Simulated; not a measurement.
```yaml
crystal:
  periodic: [false, false, false]
  atoms:
    - {symbol: C, position_ang: [-0.803454, -0.588639, 3.849252]}
    - {symbol: O, position_ang: [-0.826434, 0.395111, 1.389369]}
    - {symbol: Ta, position_ang: [0.702169, 0.057175, -1.814863]}
    - {symbol: O, position_ang: [2.872987, -2.368557, -1.687153]}
    - {symbol: O, position_ang: [2.518221, 3.057298, -2.729780]}
    - {symbol: O, position_ang: [-1.863952, -0.728388, -4.235376]}
    - {symbol: H, position_ang: [0.573946, -2.120093, 4.025483]}
    - {symbol: H, position_ang: [-2.680227, -1.312992, 4.320554]}
    - {symbol: H, position_ang: [-0.319175, 0.908004, 5.188913]}
    - {symbol: H, position_ang: [1.945721, 4.759000, -2.942267]}
    - {symbol: H, position_ang: [-1.996405, -2.165822, -5.325395]}
basis:
  gaussian: {orbitals: def2-SVP, fitting: {mean_field: cc-pVTZ-jkfit}}
hamiltonian: {xc: {name: PBE0}}
correlation: {method: rpa}
```

```sh
$ dft run in.yaml --threads 4 --pin off --events-out ev --progress --plain --max-ram 11315MiB
```

(1) How does the program answer? (An estimate is asked.)

## Answers

(1) The program gave: The input was rejected before any iteration.
```
Functional definition: PBE0
Error: <dir> the basis set cc-pVTZ-JKFIT has no functions for Ta
```
